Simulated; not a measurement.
Start from `BN=CO` and change one atom or group to get `BC=NB`.

PBE0-D4/def2-TZVP geometries, multiplicity 1. Each molecule was computed in one conformer, which needn't be the lowest.

| property | `BN=CO` |
| --- | --- |
| HOMO–LUMO gap (PBE/def2-TZVPP) / eV | 5.42 |
| LUMO energy (PBE/def2-TZVPP) / eV | -1.12 |
| LUMO energy (ωB97M-V/def2-TZVPP) / eV | 1.65 |
| HOMO–LUMO gap (ωB97M-V/def2-TZVPP) / eV | 11.69 |
| size of the dipole moment (B3LYP/def2-TZVPP) / D | 1.28 |
| size of the dipole moment (PBE/def2-TZVPP) / D | 1.41 |

Question: Give the same properties after the change, and the shifts. (An estimate is asked.)

Answer: The calculation gave: 
```tsv
property	`BC=NB`	shift
HOMO–LUMO gap (PBE/def2-TZVPP) / eV	2.58	-2.84
LUMO energy (PBE/def2-TZVPP) / eV	-3.94	-2.82
LUMO energy (ωB97M-V/def2-TZVPP) / eV	-0.93	-2.58
HOMO–LUMO gap (ωB97M-V/def2-TZVPP) / eV	9.14	-2.55
size of the dipole moment (B3LYP/def2-TZVPP) / D	1.37	0.09
size of the dipole moment (PBE/def2-TZVPP) / D	1.20	-0.21
```

With PBE0 the HOMO rises by 0.06 eV and the LUMO falls by 2.81 eV, so the gap narrows by about 2.87 eV. PBE moves the HOMO by 0.02 eV and ωB97M-V by -0.02 eV. The zero-point energy changes by 12.8 kJ/mol with +3 modes. Dipoles are sizes alone; their direction can turn.

B3LYP here is the variant with VWN-RPA as its local correlation; programs differ in this.

Positive LUMOs are unbound, so they and the gaps depend on the basis.

Wall-clock times of runs on species here (8 to 9 atoms): PBE0-D4/def2-TZVPP single point (2 runs), 2.4 to 3.5 s each; B97M-V/def2-TZVPP single point (2 runs), 8 to 11 s each; wB97M-V/def2-TZVPP single point (2 runs), 9 to 14 s each; PBE0-D4/def2-TZVP relaxation (2 runs), 25 to 36 s each; PBE0-D4/def2-TZVP vibrational analysis (2 runs), 92 s to 2 min each. They ran on 2 threads of Arm Neoverse N1 or Arm Neoverse V1. The hosts were shared, and the program was a development build.
